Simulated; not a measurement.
Reactions of C2H7BF2Si, SMILES `C[SiH2]C(F)BF`.

Computed with an electronic-structure code on PBE0-D4/def2-TZVP structures; ΔE is electronic, products minus reactants. CCSD(T)/CBS adds triple-zeta CCSD(T) − MP2 to the extrapolated MP2 energy (def2 sets, frozen cores). This one scheme is used for every species. DFT in def2-TZVPP. B3LYP here is the variant with VWN-RPA as its local correlation; programs differ in this. For As, Se outer-core shells are correlated without core-valence functions, which leaves a few kJ/mol of doubt a bond. Scalar relativity is left out up to krypton. One conformer a species, not always the lowest.

```csv
reaction,CCSD(T)/CBS(def2) (kJ/mol)
`C[SiH2]C(F)BF` + `OC(F)F` → `C[SiH2]OC(F)F` + `FBCF`,-92
`C[SiH2]C(F)BF` + `O=CC(O)F` → `O=CC(F)BF` + `C[SiH2]C(O)F`,25
`C[SiH2]C(F)BF` + `FCSS` → `FBSCF` + `C[SiH2]C(F)S`,-60
`C[SiH2]C(F)BF` + `Cl[BH][ZnH]` → `C[SiH2][BH][ZnH]` + `FBC(F)Cl`,?
`C[SiH2]C(F)BF` + `NCF` → `NCBF` + `C[SiH2]C(F)F`,26
`C[SiH2]C(F)BF` + `CC[SeH]` → `CC[Se][SiH2]C` + `FBCF`,?
`C[SiH2]C(F)BF` + H₂ → `FBCF` + `C[SiH3]`,-24
`C[SiH2]C(F)BF` + `[AsH3]` → `FB[AsH2]` + `C[SiH2]CF`,-1
`C[SiH2]C(F)BF` + `C[SiH](S)Cl` → `C[SiH2]S[SiH](C)Cl` + `FBCF`,?
`C[SiH2]C(F)BF` + `OCCO` → `OCCBF` + `C[SiH2]C(O)F`,-27
```

Problem. Fill in the missing values. (An estimate is asked.)

Solution. Computed: `C[SiH2]C(F)BF` + `Cl[BH][ZnH]` → `C[SiH2][BH][ZnH]` + `FBC(F)Cl`: +162.7 kJ/mol; `C[SiH2]C(F)BF` + `CC[SeH]` → `CC[Se][SiH2]C` + `FBCF`: -71.1 kJ/mol; `C[SiH2]C(F)BF` + `C[SiH](S)Cl` → `C[SiH2]S[SiH](C)Cl` + `FBCF`: -78.1 kJ/mol.

Largest T1 diagnostic: 0.015, for `Cl[BH][ZnH]`.

Wall-clock times of runs on species here (2 to 15 atoms): PBE0-D4/def2-TZVPP single point (27 runs), 0.05 to 8.5 s each on 2 to 4 threads, plus one NVIDIA H100 GPU for 3 of the runs; PBE0-D4/def2-TZVP vibrational analysis (17 runs), 0.15 s to 3.7 min each on 2 to 4 threads. They ran on various AMD EPYC, Arm Neoverse and Intel Xeon processors (where recorded). Some hosts and some GPUs were shared with other jobs. The program was a development build.
